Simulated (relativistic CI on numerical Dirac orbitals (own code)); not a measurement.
**Bh³⁰⁺: computed level list**

These numbers are calculated, not measured: Dirac-Coulomb-Breit CI, KLI orbitals optimised for each configuration, model QED, unscaled Slater integrals (own radial code, finite nucleus).

Configuration list (outside the closed core [Kr] 4d10 4f14): 5s²5p⁶5d⁹, 5s²5p⁶5d⁸5f, 5s²5p⁵5d¹⁰, 5s²5p⁶5d⁸6s, 5s²5p⁶5d⁸5g, 5s²5p⁵5d⁹5f, 5s5p⁶5d¹⁰, 5s²5p⁶5d⁸6p, 5s²5p⁶5d⁷5f6s, 5s²5p⁵5d⁹5g, 5s5p⁶5d⁹5f, 5s²5p⁶5d⁷6s6p, 5s²5p⁶5d⁸6d, 5s²5p⁵5d⁹6s, 5s²5p⁶5d⁷6s², 5s²5p⁶5d⁶5f6s², 5s²5p⁶5d⁶5g6s², 5s²5p⁵5d⁷5f6s². Double excitations out of closed p, d and f shells are left out; levels of such configurations are missing from the list, as are those of other unlisted configurations, and high levels can miss mixing partners.

The lowest level is 5s²5p⁶5d⁹ ²D5/2, with 100 % of that term; Hund's rules for 5s²5p⁶5d⁹ give ²D with J = 5/2, in agreement.

| No. | Configuration | Term | J | E (eV) | % | Landé g | Lifetime (s) |
| --- | --- | --- | --- | --- | --- | --- | --- |
| 1 | 5s²5p⁶5d⁹ | ²D | 5/2 | 0.000 | 100 | 1.197 |  |
| 2 | 5s²5p⁶5d⁹ | ²D | 3/2 | 27.716 | 100 | 0.796 | 5.57e-06 |
| 3 | 5s²5p⁵5d¹⁰ | ²P° | 3/2 | 174.498 | 50 | 1.416 | 1.36e-10 |
| 4 | 5d⁸(3F)5f | ⁴F° | 5/2 | 176.427 | 28 | 1.145 | 1.59e-09 |
| 5 | 5d⁸(3F)5f | ⁴F° | 7/2 | 177.669 | 45 | 1.179 | 4.31e-08 |
| 6 | 5s²5p⁵5d¹⁰ | ²P° | 3/2 | 179.385 | 23 | 1.301 | 6.70e-11 |
| 7 | 5d⁸(3F)5f | ²I° | 13/2 | 179.678 | 42 | 1.073 |  |
| 8 | 5d⁸(3F)5f | ⁴G° | 9/2 | 180.110 | 36 | 1.137 | 1.97e-04 |
| 9 | 5d⁸(1D)5f | ²F° | 5/2 | 180.187 | 37 | 1.118 | 5.27e-10 |
| 10 | 5d⁸(3F)5f | ⁴H° | 11/2 | 181.195 | 40 | 1.112 | 9.92e-03 |
| 11 | 5d⁸(1D)5f | ²G° | 7/2 | 182.665 | 31 | 1.106 | 1.84e-09 |
| 12 | 5d⁸(1D)5f | ²D° | 3/2 | 183.080 | 49 | 0.924 | 5.57e-10 |
| 13 | 5d⁸(3F)5f | ⁴I° | 15/2 | 184.395 | 84 | 1.176 | 1.40e-03 |
| 14 | 5d⁸(1D)5f | ²H° | 9/2 | 184.565 | 38 | 1.038 | 1.29e-04 |
| 15 | 5d⁸(1G)5f | ²P° | 1/2 | 184.845 | 41 | 1.101 | 3.14e-09 |
| 16 | 5d⁸(3F)5f | ²G° | 9/2 | 185.320 | 54 | 1.133 | 1.45e-05 |
| 17 | 5d⁸(1D)5f | ²P° | 1/2 | 185.394 | 55 | 0.611 | 5.72e-10 |
| 18 | 5d⁸(3F)5f | ⁴H° | 13/2 | 186.004 | 69 | 1.177 | 1.02e-03 |
| 19 | 5d⁸(3F)5f | ²F° | 7/2 | 187.712 | 47 | 1.112 | 1.87e-09 |
| 20 | 5d⁸(1D)5f | ²H° | 11/2 | 188.119 | 47 | 1.152 | 3.04e-04 |
| 21 | 5d⁸(1S)5f | ²F° | 5/2 | 189.423 | 42 | 0.998 | 7.46e-09 |
| 22 | 5d⁸(1D)5f | ²G° | 9/2 | 190.854 | 44 | 1.147 | 1.79e-04 |
| 23 | 5d⁸(3F)5f | ⁴G° | 11/2 | 192.490 | 49 | 1.161 | 2.20e-04 |
| 24 | 5d⁸(1D)5f | ²D° | 5/2 | 193.307 | 37 | 1.023 | 2.65e-09 |
| 25 | 5d⁸(1D)5f | ²P° | 3/2 | 193.614 | 39 | 1.245 | 1.62e-11 |
| 26 | 5d⁸(1G)5f | ²D° | 3/2 | 194.290 | 32 | 1.273 | 5.56e-12 |
| 27 | 5d⁸(3F)5f | ⁴G° | 7/2 | 196.299 | 32 | 1.069 | 3.46e-12 |
| 28 | 5d⁸(3F)5f | ⁴F° | 5/2 | 196.840 | 25 | 1.117 | 3.11e-12 |
| 29 | 5d⁸(1S)5f | ²F° | 7/2 | 197.756 | 46 | 1.154 | 1.15e-10 |
| 30 | 5d⁸(3F)6s | ⁴F | 9/2 | 201.134 | 86 | 1.300 | 2.09e-07 |

Energies count from the lowest computed level; ° marks odd parity; lifetimes are radiative, by E1, M1, E2, M2, E3 decay to levels of this space only; some are left blank where a channel outside the calculation adds to the decay or the decay crosses a small, uncertain gap. Percentages are summed over parent terms; the parents shown are those of the largest component, closed shells are left out there.

The mean weight of the leading LS term, summed over parents, in these 30 levels is 48 %, and that of the leading jj configuration (from the same eigenvectors) 85 %, so jj coupling describes them better and the LS labels are nominal.

At this charge energies of transitions that change n are usually good to better than 1 %, and those within a shell (Δn = 0) to a few per cent.

LS names give the leading component of a level, which can be under half, so a name can repeat, a term be missing and a line seem to break the LS rules.

The run behind this needed 4.4 s (wall time) on one thread of Arm Neoverse N1. The host was shared with other jobs, which can slow a run.
